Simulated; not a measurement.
Several starts with the same atoms were relaxed. [AsH3]+. Multiplicity 2 throughout.

Method: frozen-core MP2/def2-TZVP, unrestricted.

```json
[
 {"": "A", "start": "T-shaped", "first stationary point": "first-order saddle (D3h; trigonal planar; against the end: another conformation or arrangement)", "final structure": "same bonds, pyramidal, angles summing to 338°", "point group": "C3v", "ΔE (kcal/mol)": "0.0"},
 {"": "B", "start": "pyramidal, angles summing to 284°", "first stationary point": "minimum", "final structure": "same bonds, pyramidal, angles summing to 338°", "point group": "C3v", "ΔE (kcal/mol)": "0.0"},
 {"": "C", "start": "trigonal planar", "first stationary point": "first-order saddle (D3h; trigonal planar; against the end: another conformation or arrangement)", "final structure": "same bonds, pyramidal, angles summing to 338°", "point group": "C3v", "ΔE (kcal/mol)": "0.0"}
]
```

A symmetric start tends to keep its symmetry and may stop on a saddle point; such points were followed down their imaginary modes. ΔE is the electronic energy of the final structure above the lowest one found. Bonds are judged by distance (1.2 times the sum of covalent radii, 1.32 for bridging hydrogen, 1.5 where pieces are held stiffly; atoms across a flat four-ring of two O, N, S or halogen bridges, and doubly bridged s-block atoms, are not joined). These are local relaxations, not a global search.
